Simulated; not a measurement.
Ideal-gas functions of CH₄BrInO (`O[CH2][InH][Br]`) at 400 K and 1 bar, from a frequency run at PBE0-D4/def2-TZVP.

Molar mass 226.76 g/mol, point group C1 (symmetry number 1), electronic degeneracy 1, moments of inertia 170.152, 352.807, 515.576 u Å². Harmonic wavenumbers (cm⁻¹, unscaled): 74, 89, 227, 251, 359, 416, 473, 519, 714, 1084, 1167, 1239, 1386, 1478, 1855, 3003, 3112, 3759.

Use S(trans) = R[1.5 ln M + 2.5 ln T − 1.1517]; rotational temperatures θ = 24.2544 K / I; S(rot) = R[ln(√π/σ · √(T³/θAθBθC)) + 1.5]; for each mode x = 1.438777 ν̃/T, S = R[x/(eˣ − 1) − ln(1 − e⁻ˣ)] and H = RT x/(eˣ − 1); 1 cm⁻¹ = 0.0119627 kJ/mol; R = 8.31446 J/(mol·K).

**Question.** By hand: the entropy, in J/(mol·K).

**Answer.** Translation 182.6. Rotation: θ = 0.1425, 0.0687, 0.047 K, giving 123.9. Vibration, mode by mode: 19.34, 17.82, 10.23, 9.44, 6.74, 5.70, 4.83, 4.24, 2.44, 0.84, 0.66, 0.53, 0.34, 0.26, 0.08, 0.00, 0.00, 0.00, in all 83.5. Electronic 0.0. Sum 390.0 J/(mol·K).

**Question.** By hand: H − E and G − E in kJ/mol, counted from the electronic energy.

**Answer.** Zero-point energy ½ × 21205 × 0.0119627 = 126.8; thermal vibration 17.0; translation, rotation and pV give 4 RT = 13.3. H − E = 157.1 kJ/mol, and G − E = 157.1 − 400 × 390.0/1000 = 1.1 kJ/mol.

Vibration gives 21 % of the entropy, 37.2 J/(mol·K) of it from the modes under 150 cm⁻¹: soft modes count most, and the harmonic formula is weakest for them. The sum counts one conformer and one mirror image; others add a mixing term.

Wall times of runs on this molecule (8 atoms): PBE0-D4/def2-TZVP relaxation, 56 s; PBE0-D4/def2-TZVP vibrational analysis, 2.2 min. They ran on 4 threads of Arm Neoverse V1. The hosts were shared, so the times are rough. The program was a development build.
